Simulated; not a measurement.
Relaxation of SnHEt3 (C₆H₁₆Sn) with RKS r2SCAN-D4/def2-SVP.

```sh
$ dft run in.yaml --threads 2 --pin off --events-out ev --progress --plain --max-ram 32768MiB --backend cuda --devices 0, --max-vram 18GiB
```

```yaml
crystal:
  periodic: [false, false, false]
  atoms:
    - {symbol: Sn, position_ang: [-0.003620, -0.005160, 0.298930]}
    - {symbol: H, position_ang: [0.001710, -0.022940, 2.007270]}
    - {symbol: C, position_ang: [2.098710, 0.226100, -0.354280]}
    - {symbol: C, position_ang: [3.017650, -0.877350, 0.129210]}
    - {symbol: H, position_ang: [2.453910, 1.187560, 0.010230]}
    - {symbol: H, position_ang: [2.108530, 0.269200, -1.442320]}
    - {symbol: H, position_ang: [4.036000, -0.688290, -0.207680]}
    - {symbol: H, position_ang: [3.021790, -0.929820, 1.213930]}
    - {symbol: H, position_ang: [2.706240, -1.843850, -0.256700]}
    - {symbol: C, position_ang: [-1.242120, 1.719360, -0.327810]}
    - {symbol: C, position_ang: [-0.731300, 3.051660, 0.182090]}
    - {symbol: H, position_ang: [-2.256080, 1.552480, 0.029820]}
    - {symbol: H, position_ang: [-1.279850, 1.726760, -1.416350]}
    - {symbol: H, position_ang: [-1.391430, 3.853760, -0.145640]}
    - {symbol: H, position_ang: [-0.694650, 3.061900, 1.267730]}
    - {symbol: H, position_ang: [0.267170, 3.258170, -0.194040]}
    - {symbol: C, position_ang: [-0.872450, -1.933470, -0.359170]}
    - {symbol: C, position_ang: [-2.273440, -2.181930, 0.162660]}
    - {symbol: H, position_ang: [-0.208980, -2.729550, -0.027960]}
    - {symbol: H, position_ang: [-0.873080, -1.944370, -1.448080]}
    - {symbol: H, position_ang: [-2.631770, -3.151550, -0.180630]}
    - {symbol: H, position_ang: [-2.288980, -2.178170, 1.249060]}
    - {symbol: H, position_ang: [-2.963990, -1.420510, -0.190250]}
basis:
  gaussian: {orbitals: def2-SVP}
hamiltonian: {xc: r2scan, dispersion: d4}
scf: {lower_state_search: "off"}
output: {orbitals: {seedname: orbitals}}
relax: {f_tol: 0.02, max_steps: 100}
```

It took 12 s on 2 threads of AMD EPYC 7R13 on a shared host and a share (18 GiB) of an NVIDIA H100 80GB HBM3, peak host memory 0.85 GiB.

Positions (Å) and forces (eV/Å) at steps 1, 2, 3, 4, 5 of 5:

```xyz
23
step=1 energy=-12307.4306 eV
Sn   -0.004   -0.005    0.299   -0.010   -0.009   -0.501
H     0.002   -0.023    2.007    0.003    0.000    0.348
C     2.099    0.226   -0.354   -0.623   -0.285    0.198
C     3.018   -0.877    0.129   -0.321    0.307   -0.119
H     2.454    1.188    0.010    0.041    0.535    0.135
H     2.109    0.269   -1.442   -0.073    0.114   -0.495
H     4.036   -0.688   -0.208    0.511   -0.048   -0.083
H     3.022   -0.930    1.214    0.101   -0.131    0.555
H     2.706   -1.844   -0.257   -0.060   -0.544   -0.136
C    -1.242    1.719   -0.328    0.545   -0.409    0.188
C    -0.731    3.052    0.182   -0.100   -0.421   -0.128
H    -2.256    1.552    0.030   -0.478   -0.233    0.126
H    -1.280    1.727   -1.416   -0.062   -0.111   -0.487
H    -1.391    3.854   -0.146   -0.204    0.468   -0.073
H    -0.695    3.062    1.268    0.061    0.144    0.547
H     0.267    3.258   -0.194    0.489    0.216   -0.123
C    -0.872   -1.933   -0.359    0.072    0.690    0.207
C    -2.273   -2.182    0.163    0.418    0.133   -0.126
H    -0.209   -2.730   -0.028    0.446   -0.299    0.117
H    -0.873   -1.944   -1.448    0.119    0.009   -0.497
H    -2.632   -3.152   -0.181   -0.300   -0.415   -0.081
H    -2.289   -2.178    1.249   -0.144   -0.029    0.539
H    -2.964   -1.421   -0.190   -0.432    0.315   -0.110
23
step=2 energy=-12307.5374 eV
Sn   -0.003   -0.006    0.332    0.009    0.016    0.035
H     0.005   -0.020    2.078   -0.003   -0.005   -0.185
C     2.036    0.227   -0.367   -0.085   -0.081    0.209
C     2.966   -0.877    0.128   -0.007    0.201   -0.128
H     2.359    1.214   -0.003    0.139    0.104   -0.019
H     2.022    0.278   -1.465   -0.015    0.017   -0.114
H     3.999   -0.702   -0.207    0.163   -0.047   -0.013
H     2.983   -0.933    1.225    0.012   -0.019    0.155
H     2.664   -1.863   -0.247   -0.038   -0.143   -0.044
C    -1.214    1.663   -0.340    0.099   -0.038    0.210
C    -0.712    3.007    0.180   -0.165   -0.105   -0.129
H    -2.232    1.451    0.019   -0.154    0.075   -0.022
H    -1.249    1.645   -1.439   -0.006   -0.021   -0.111
H    -1.371    3.826   -0.144   -0.041    0.164   -0.011
H    -0.675    3.031    1.277    0.010    0.017    0.152
H     0.297    3.236   -0.188    0.137    0.037   -0.042
C    -0.838   -1.878   -0.376   -0.018    0.101    0.230
C    -2.243   -2.138    0.159    0.168   -0.095   -0.135
H    -0.133   -2.654   -0.042    0.013   -0.175   -0.027
H    -0.820   -1.877   -1.475    0.025    0.016   -0.113
H    -2.618   -3.115   -0.178   -0.122   -0.117   -0.012
H    -2.267   -2.139    1.257   -0.017   -0.003    0.151
H    -2.958   -1.378   -0.184   -0.101    0.101   -0.038
23
step=3 energy=-12307.5532 eV
Sn   -0.002   -0.004    0.328    0.002   -0.007    0.319
H     0.004   -0.023    2.065    0.002    0.005   -0.031
C     2.048    0.233   -0.351    0.026    0.008   -0.043
C     2.986   -0.875    0.126   -0.018    0.027   -0.027
H     2.402    1.223   -0.014   -0.032   -0.038   -0.020
H     2.003    0.272   -1.454    0.074    0.011   -0.005
H     4.018   -0.722   -0.236   -0.019   -0.008    0.006
H     3.033   -0.925    1.227   -0.004    0.000   -0.015
H     2.662   -1.867   -0.231    0.007    0.005    0.011
C    -1.225    1.669   -0.324   -0.021    0.020   -0.042
C    -0.725    3.024    0.177   -0.015   -0.029   -0.028
H    -2.262    1.483    0.009    0.052   -0.010   -0.020
H    -1.235    1.630   -1.427   -0.045    0.060   -0.005
H    -1.366    3.852   -0.173    0.014   -0.011    0.006
H    -0.707    3.071    1.279    0.002   -0.003   -0.015
H     0.299    3.237   -0.174   -0.008    0.004    0.010
C    -0.836   -1.889   -0.356   -0.008   -0.031   -0.049
C    -2.251   -2.156    0.157    0.031    0.004   -0.029
H    -0.146   -2.697   -0.052   -0.019    0.055   -0.021
H    -0.812   -1.852   -1.459   -0.029   -0.075   -0.005
H    -2.644   -3.121   -0.210    0.005    0.023    0.007
H    -2.286   -2.190    1.259    0.002    0.004   -0.017
H    -2.958   -1.374   -0.167    0.001   -0.010    0.012
23
step=4 energy=-12307.5577 eV
Sn   -0.001   -0.004    0.352    0.000    0.002   -0.073
H     0.007   -0.021    2.079    0.001    0.000    0.066
C     2.045    0.231   -0.352    0.007   -0.008    0.008
C     2.983   -0.876    0.124    0.004    0.009   -0.010
H     2.400    1.220   -0.016    0.001   -0.003    0.004
H     2.009    0.273   -1.455   -0.003   -0.005    0.002
H     4.014   -0.726   -0.244    0.000   -0.003    0.000
H     3.037   -0.923    1.224   -0.004    0.002   -0.004
H     2.659   -1.870   -0.227   -0.004    0.006    0.002
C    -1.222    1.666   -0.324    0.004    0.010    0.009
C    -0.726    3.022    0.175   -0.011   -0.001   -0.010
H    -2.257    1.478    0.009    0.001    0.001    0.004
H    -1.241    1.633   -1.427    0.005   -0.001    0.001
H    -1.366    3.849   -0.179    0.002    0.002    0.000
H    -0.713    3.074    1.277    0.000   -0.004   -0.004
H     0.298    3.238   -0.171   -0.004   -0.006    0.002
C    -0.835   -1.885   -0.358   -0.010   -0.001    0.009
C    -2.249   -2.154    0.154    0.006   -0.008   -0.011
H    -0.145   -2.690   -0.052   -0.002    0.000    0.004
H    -0.811   -1.858   -1.461   -0.002    0.005    0.001
H    -2.643   -3.116   -0.217   -0.003    0.001    0.000
H    -2.285   -2.193    1.255    0.003    0.002   -0.003
H    -2.958   -1.371   -0.165    0.007    0.000    0.002
23
step=5 energy=-12307.5580 eV
Sn    0.000   -0.003    0.356    0.000    0.000    0.003
H     0.008   -0.020    2.088    0.000    0.000   -0.002
C     2.045    0.232   -0.350   -0.005   -0.001    0.000
C     2.984   -0.877    0.121    0.002   -0.001    0.002
H     2.401    1.220   -0.013    0.002    0.001    0.001
H     2.006    0.275   -1.453    0.000    0.000   -0.001
H     4.013   -0.730   -0.251    0.001    0.000   -0.001
H     3.042   -0.924    1.221   -0.001    0.001   -0.001
H     2.655   -1.870   -0.228   -0.001    0.000    0.000
C    -1.224    1.666   -0.321    0.003   -0.003    0.001
C    -0.728    3.023    0.173    0.000    0.003    0.001
H    -2.258    1.477    0.015   -0.002    0.000    0.001
H    -1.242    1.628   -1.424    0.000    0.000    0.000
H    -1.367    3.849   -0.185   -0.001    0.000   -0.001
H    -0.715    3.078    1.274    0.000   -0.001   -0.001
H     0.297    3.236   -0.174    0.000   -0.001   -0.001
C    -0.833   -1.885   -0.355    0.001    0.004    0.001
C    -2.249   -2.153    0.150   -0.002   -0.001    0.001
H    -0.144   -2.690   -0.046    0.000   -0.002    0.001
H    -0.805   -1.857   -1.458    0.000    0.000   -0.001
H    -2.644   -3.113   -0.225    0.000   -0.001   -0.001
H    -2.289   -2.195    1.252    0.001    0.000   -0.001
H    -2.955   -1.368   -0.169    0.000    0.001   -0.001
```

In the def2 sets Sn takes a core potential; there is no spin–orbit coupling.
